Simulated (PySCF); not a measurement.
Choosing a molecule for a target property.

Species are written as SMILES; each is one conformer at its optimised geometry, gas phase, non-relativistic unless stated; the electronic structure was computed with PySCF and density fitting.

Dipoles, sizes and rotational constants follow the conformer. The torsions of the flexible species, by atom-mapped SMILES:
- `[N:1]#[C:2][Si@H:3]1[CH2:4][Si@@H:5]([C:6](=[O:7])[CH2:8][SiH3:9])[CH2:10]1`: C4–Si5–C6–O7 -136°, Si5–C6–C8–Si9 172°
- `[CH:1]#[C:2][Si@@H:3]1[CH2:4][C:5](=[CH2:6])[C@H:7]1[CH:8]=[CH2:9]`: C5–C7–C8–C9 -144°
- `[O:1]=[C:2]=[C:3]([Cl:4])[SiH2:5][CH2:6][SiH3:7]`: C2–C3–Si5–C6 7°, C3–Si5–C6–Si7 71°
- `[CH3:1][CH2:2][PH:3][CH2:4][CH2:5][C:6]([F:7])([F:8])[F:9]`: C1–C2–P3–C4 -82°, C2–P3–C4–C5 177°, P3–C4–C5–C6 60°, C4–C5–C6–F7 -70°

Question: Wanted: smallest rotational constant between 0.64 GHz and 0.7 GHz (GFN2-xTB) and dipole moment below 3.4 D (PBE0/pcSseg-1), at GFN2-xTB geometries. Which candidate meets both?
A. `FC(F)(F)CCPCC`
B. `Cn1cccn1`
C. `C#C[Si@@H]1CC(=C)[C@H]1C=C`
D. `N#C[Si@H]1C[Si@@H](C(=O)C[SiH3])C1`
E. `O=C=C(Cl)[SiH2]C[SiH3]`

Answer: E. Computed values:
```csv
species,smallest rotational constant,dipole moment
N#C[Si@H]1C[Si@@H](C(=O)C[SiH3])C1,0.416 GHz,3.94 D
FC(F)(F)CCPCC,0.598 GHz,2.81 D
O=C=C(Cl)[SiH2]C[SiH3],0.672 GHz,1.82 D
C#C[Si@@H]1CC(=C)[C@H]1C=C,0.737 GHz,0.92 D
Cn1cccn1,2.719 GHz,2.37 D
```

Cost: 5 timed runs behind this (PBE0/pcSseg-1 NMR shielding; inputs of 12 to 21 atoms) took 9.7 to 74 s of wall time each (median 46 s), on one thread of Arm Neoverse N1 or Arm Neoverse V1 (where recorded). Some hosts were shared, so the times are rough.
